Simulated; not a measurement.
Species: Po V. Configuration: [Hg]. Calculated with a radial shooting solver on a logarithmic mesh with Libxc functionals: scalar-relativistic Kohn-Sham, OLYP, spin-unpolarised, spherical densities, point nucleus.

Normalised radial functions P(r) = r R(r), r in bohr:

```
   r/bohr * 6p, o 7s (the largest magnitude, 0.734, reaches the edge; | marks zero, & curves that meet)
0.0007001                             *o
0.0009564                             *o
 0.001307                             *o
 0.001785                             *o
 0.002439                             *o
 0.003332                             * o
 0.004551                             |*o
 0.006218                             |*o
 0.008495                             |*o
   0.0117                             |o*
  0.01598                             o  *
  0.02183                            o|   *
  0.02983                           o |    *
  0.04075                          o  |   *
  0.05567                           o | *
  0.07605                           * o
   0.1039                       *     |   o
   0.1419                       *     |   o
   0.1955                            o|*
    0.267                       o     |       *
   0.3648                          o  |       *
   0.4984                         *   |    o
   0.6809              *              |        o
   0.9302                    *        o
    1.271                o            |         *
    1.736                 o           |                         *
    2.372                             |    o                     *
    3.266                             |               *     o
    4.462                             |    *              o
    6.096                             |*     o
    8.328                             *o
    11.38                             &
```

6p (empty): eigenvalue -39.136 eV, 4 radial nodes at r = 0.0671, 0.192, 0.453, 1.09 bohr, <r> = 2.30 bohr, 90 % of the charge inside 3.30 bohr. 7s (empty): eigenvalue -24.201 eV, 6 radial nodes at r = 0.0180, 0.0726, 0.187, 0.416, 0.922, 2.18 bohr, <r> = 3.73 bohr, 90 % of the charge inside 5.16 bohr.

Timing: the calculation behind this took 0.16 s of wall time on one thread of Arm Neoverse V2. The host was shared with other jobs, which can slow a run.
